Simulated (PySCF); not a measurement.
AlH₆P, neutral, multiplicity 1.

```xyz
8

Al     0.0000     0.0000     1.3769
H      1.3824    -0.7981     1.5593
H      0.0000     1.5962     1.5593
H     -1.3824    -0.7981     1.5593
P      0.0000     0.0000    -1.1379
H      1.0714     0.6186    -1.8363
H     -1.0714     0.6186    -1.8363
H      0.0000    -1.2371    -1.8363
```

Geometry optimised at PBE-D3(BJ)/def2-TZVP.

These are PBE0/pcSseg-2 run with PySCF values and carry that method's errors. Non-relativistic, no solvent.

### Question
Give the absolute GIAO shielding of each atom: isotropic value and principal components (ppm). (An estimate is asked for; the answer gives what the named calculation found.)

### Answer

```json
[
 {"atom": "Al1", "σ(iso)": "454.0", "σ11": "430.3", "σ22": "465.9", "σ33": "465.9", "span": "35.6"},
 {"atom": "H2", "σ(iso)": "27.3", "σ11": "24.5", "σ22": "26.0", "σ33": "31.3", "span": "6.8"},
 {"atom": "H3", "σ(iso)": "27.3", "σ11": "24.5", "σ22": "26.0", "σ33": "31.3", "span": "6.8"},
 {"atom": "H4", "σ(iso)": "27.3", "σ11": "24.5", "σ22": "26.0", "σ33": "31.3", "span": "6.8"},
 {"atom": "P5", "σ(iso)": "507.4", "σ11": "506.7", "σ22": "506.7", "σ33": "508.9", "span": "2.3"},
 {"atom": "H6", "σ(iso)": "27.7", "σ11": "24.2", "σ22": "24.3", "σ33": "34.6", "span": "10.4"},
 {"atom": "H7", "σ(iso)": "27.7", "σ11": "24.2", "σ22": "24.3", "σ33": "34.6", "span": "10.4"},
 {"atom": "H8", "σ(iso)": "27.7", "σ11": "24.2", "σ22": "24.3", "σ33": "34.6", "span": "10.4"}
]
```
